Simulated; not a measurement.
Trial structure: Boric acid, multiplicity 3.

```xyz
7

O     -1.2150    -0.9553    -0.0415
B     -0.0817    -0.2207    -0.0675
O     -0.1939     1.1408     0.1285
O      1.0781    -0.9066    -0.1031
H     -2.0395    -0.3816    -0.0052
H      0.6135     1.6677     0.1793
H      1.8386    -0.3443    -0.0903
```
Charge 0, spin multiplicity 3.

The numbers are results of PBE0/def2-TZVP, unrestricted, not measurements.

After 32 energy evaluations the energy has fallen by 62.4 kcal/mol and it ends as a complex of BH2O3 + H (closest contact H6···H7 2.5 Å). Against the intended bonding: No longer counted as bonds: O3–H6 (0.97 → 4.08 Å). The end point (Cs): minimum of the loosely bound pieces.

Final geometry:
```xyz
7

O     -1.3778    -1.3492    -0.1288
B     -0.5053    -0.3087    -0.0428
O     -0.9622     0.9811    -0.0669
O      0.8254    -0.5670     0.0671
H     -2.2977    -1.0870    -0.2035
H      2.9407     2.1141     0.2523
H      1.3770     0.2168     0.1229
```

At this level the state lies 115.6 kcal/mol above the end found at multiplicity 1. At the end point <S²> = 2.00. Which piece holds the spin is not read from the run. Distances between the pieces and their soft modes are only loosely converged. Bonds are judged by distance (1.2 times the sum of covalent radii, 1.32 for bridging hydrogen, 1.5 where pieces are held stiffly; atoms across a flat four-ring of two O, N, S or halogen bridges, and doubly bridged s-block atoms, are not joined).
